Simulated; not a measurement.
One change: `B[CH2][Zn][CH3]` becomes `C[CH2][Zn][CH3]`.

PBE0-D4/def2-TZVP geometries, multiplicity 1. Each molecule was computed in one conformer, which needn't be the lowest.

Scalar relativity is left out up to krypton.

| property | `B[CH2][Zn][CH3]` |
| --- | --- |
| HOMO–LUMO gap (B3LYP/def2-TZVPP) / eV | 5.90 |
| LUMO energy (B3LYP/def2-TZVPP) / eV | -1.34 |
| HOMO–LUMO gap (PBE/def2-TZVPP) / eV | 4.45 |
| size of the dipole moment (PBE/def2-TZVPP) / D | 2.09 |
| LUMO energy (PBE/def2-TZVPP) / eV | -1.99 |
| HOMO–LUMO gap (ωB97M-V/def2-TZVPP) / eV | 10.16 |

(1) Give the same properties after the change, and the shifts. (Estimate.)

## Answers

(1) Computed: 
| property | `C[CH2][Zn][CH3]` | shift |
| --- | --- | --- |
| HOMO–LUMO gap (B3LYP/def2-TZVPP) / eV | 6.32 | 0.42 |
| LUMO energy (B3LYP/def2-TZVPP) / eV | -0.23 | 1.11 |
| HOMO–LUMO gap (PBE/def2-TZVPP) / eV | 4.96 | 0.51 |
| size of the dipole moment (PBE/def2-TZVPP) / D | 0.11 | -1.98 |
| LUMO energy (PBE/def2-TZVPP) / eV | -0.69 | 1.30 |
| HOMO–LUMO gap (ωB97M-V/def2-TZVPP) / eV | 10.25 | 0.09 |

With PBE0 the HOMO rises by 0.72 eV and the LUMO rises by 1.17 eV, so the gap widens by about 0.45 eV. PBE moves the HOMO by 0.78 eV and ωB97M-V by 0.69 eV. Dipoles are sizes alone; their direction can turn.

B3LYP here is the variant with VWN-RPA as its local correlation; programs differ in this.

Positive LUMOs are unbound, so they and the gaps depend on the basis.

Wall times of runs on species here (11 to 12 atoms): PBE0-D4/def2-TZVPP single point (2 runs), 2.3 to 11 s each on 2 to 4 threads; PBE0-D4/def2-TZVP vibrational analysis, 99 s on one NVIDIA H100 GPU, with 2 threads. They ran on AMD EPYC 7R13 or Intel Xeon Platinum 8488C. The hosts and some GPUs were shared, and the program was a development build.
